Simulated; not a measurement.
Species: Nb2+. Configuration: [Kr] 4d(up 3, down 0).

Method: scalar-relativistic Kohn-Sham, BLYP, spin-polarised, spherical densities, point nucleus; computed with a radial shooting solver on a logarithmic mesh with Libxc functionals.

Energy parts (hartree):
part                       energy
total                 -3819.42777
kinetic                3932.84970
electron-nucleus      -9176.40476
Hartree                1542.92192
exchange-correlation   -118.79463

Orbitals (lengths in bohr, moments of r in powers of bohr; r(max) is where P^2 peaks):
orbital,occ.,eigenvalue (hartree),r(max),<r>,<r^2>,<1/r>
1s up,1,-691.9799,0.02349,0.03609,0.001757,42.40
1s down,1,-691.9803,0.02349,0.03609,0.001757,42.40
2s up,1,-97.34725,0.1332,0.1581,0.02945,9.526
2s down,1,-97.33630,0.1332,0.1580,0.02944,9.526
2p up,3,-87.00136,0.1064,0.1377,0.02318,9.273
2p down,3,-86.99322,0.1064,0.1377,0.02318,9.274
3s up,1,-16.76570,0.3955,0.4434,0.2253,3.252
3s down,1,-16.75964,0.3956,0.4434,0.2253,3.251
3p up,3,-13.38581,0.3892,0.4460,0.2316,3.091
3p down,3,-13.37907,0.3893,0.4459,0.2316,3.090
3d up,5,-7.85910,0.3342,0.4331,0.2263,2.854
3d down,5,-7.84878,0.3344,0.4330,0.2261,2.854
4s up,1,-2.80675,1.032,1.156,1.516,1.175
4s down,1,-2.74415,1.027,1.151,1.502,1.182
4p up,3,-1.92604,1.122,1.293,1.916,1.036
4p down,3,-1.85687,1.116,1.288,1.904,1.042
4d up,3,-0.72561,1.450,1.849,4.062,0.7142
4d down,0,-0.65672,1.448,1.897,4.317,0.7021

The highest occupied level is 4d up at -19.745 eV. The density falls to 0.001 e/bohr^3 at r = 3.63 bohr. Spin moment in Bohr magnetons: 3. Summed over all electrons, <r^2> = 30.97 bohr^2, which gives a Langevin (diamagnetic) susceptibility term of -24.5 x 10^-6 cm^3/mol.

The calculation behind this took 0.16 s on one thread (processor not recorded).
